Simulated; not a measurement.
Reaction (ligand exchange at the Si–N bond): `CC[SiH2]N` + HI → `CC[SiH2]I` + NH₃

Computed with an electronic-structure code on PBE0-D4/def2-TZVP structures; ΔE is electronic, products minus reactants. CCSD(T)/CBS is the MP2 limit (def2-TZVPP, def2-QZVPP) plus CCSD(T) − MP2 in def2-TZVPP, frozen cores. This one scheme is used for every species. def2 core potentials past Kr. For I outer-core shells are correlated without core-valence functions, which leaves a few kJ/mol of doubt a bond. One conformer a species, not always the lowest.

| species | MP2/CBS(def2) energy (Eh) |
| --- | --- |
| `CC[SiH2]N` | -425.26091 |
| HI | -298.04838 |
| `CC[SiH2]I` | -666.84290 |
| NH₃ | -56.48866 |

(1) Work out ΔE.

Largest T1 diagnostic among the species: 0.009.

## Answers

(1) ΔE = (-666.84290) + (-56.48866) − (-425.26091) − (-298.04838) = -0.02227 Eh = -58.5 kJ/mol. CCSD(T)/CBS gives -50.4 kJ/mol.

Wall times of runs on species here: CCSD(T)/def2-TZVPP single point (4 runs), 0.8 s to 4.4 min each. They ran on 2 to 4 threads of AMD EPYC 7R13 or Arm Neoverse V1 (where recorded). Some shared hosts; development build.
